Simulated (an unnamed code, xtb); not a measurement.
**Relative energy of two isomers of C2H5BCl2**

Structure a: `CCB(Cl)Cl`, a singlet. Structure b: `CB(Cl)CCl`, a singlet. Both are isolated molecules in the gas phase, relaxed with PBE0-D4/def2-SVP; the shapes shown needn't be the lowest conformers.

a (Å):

```xyz
10

C    -0.5842   -0.6734    0.8980
C     0.4782    0.2085    0.2579
B     0.2978    0.5880   -1.2464
Cl   -1.0566    0.0138   -2.2017
Cl    1.4752    1.6212   -2.0428
H    -0.6702   -1.6400    0.3789
H    -1.5766   -0.1995    0.8589
H    -0.3537   -0.8800    1.9537
H     1.4816   -0.2523    0.3389
H     0.5916    1.1623    0.8075
```

b (Å):

| atom | x (Å) | y (Å) | z (Å) |
| --- | --- | --- | --- |
| C | -0.4910 | -0.3741 | -1.1115 |
| C | -0.5327 | 2.3808 | -0.8492 |
| B | -0.0434 | 1.0502 | -1.5355 |
| Cl | 1.0907 | 1.2911 | -2.8706 |
| Cl | -1.6697 | 2.1412 | 0.5097 |
| H | -0.2391 | -0.5213 | -0.0462 |
| H | -1.5935 | -0.4269 | -1.1420 |
| H | -0.0618 | -1.1876 | -1.7093 |
| H | -1.0238 | 3.0281 | -1.5940 |
| H | 0.3312 | 2.9528 | -0.4740 |

Task: Which of the two would you expect CCSD(T)/def2-SVP + ΔMP2/def2-TZVPP electronic energies to favour?

Result: Structure a; the calculation gives E(b) − E(a) = +24.3 kcal/mol.

The same difference at several levels:

| level | geometry | E(b) − E(a) (kcal/mol) | departure from the last row (kcal/mol) | job, with rough time for the two |
| --- | --- | --- | --- | --- |
| GFN2-xTB | GFN2-xTB | +23.7 | −0.6 | optimisation |
| HF/STO-3G | GFN2-xTB | +23.4 | −0.9 | single point, 0.24 s |
| r2SCAN-D4/def2-SVP | GFN2-xTB | +26.9 | +2.6 | single point, 3.1 s |
| PBE0-D4/def2-SVP | PBE0-D4/def2-SVP | +27.0 | +2.7 | optimisation, 29 s |
| HF/def2-SVP | PBE0-D4/def2-SVP | +26.6 | +2.3 | part of the CCSD(T) run |
| MP2/def2-SVP | PBE0-D4/def2-SVP | +30.0 | +5.6 | part of the CCSD(T) run |
| CCSD(T)/def2-SVP | PBE0-D4/def2-SVP | +29.0 | +4.7 | single point |
| CCSD(T)/def2-SVP + ΔMP2/def2-TZVPP | PBE0-D4/def2-SVP | +24.3 |  | single point, 20 s |

As drawn, b has 1 C–B, 1 C–Cl in place of 1 C–C, 1 B–Cl.

The levels shown agree on the order. The largest departure from CCSD(T)/def2-SVP + ΔMP2/def2-TZVPP is that of MP2/def2-SVP, 5.6 kcal/mol. The last row adds to CCSD(T) the change of the MP2 difference between the two basis sets, here −4.7 kcal/mol, a large step that makes the value less sure.

With harmonic frequencies from PBE0-D4/def2-SVP (ideal gas, rigid rotor, one conformer each, 298.15 K, 1 atm): on the last row, ΔE + ΔZPE = +23.0 kcal/mol. A mode under 50 cm⁻¹ makes harmonic enthalpies and free energies unreliable, so none is given.

The correlated steps freeze 13 core orbitals. Programs: unnamed code, xtb 6.7.1; the last row on 2 threads of Arm Neoverse V2 on a shared host.
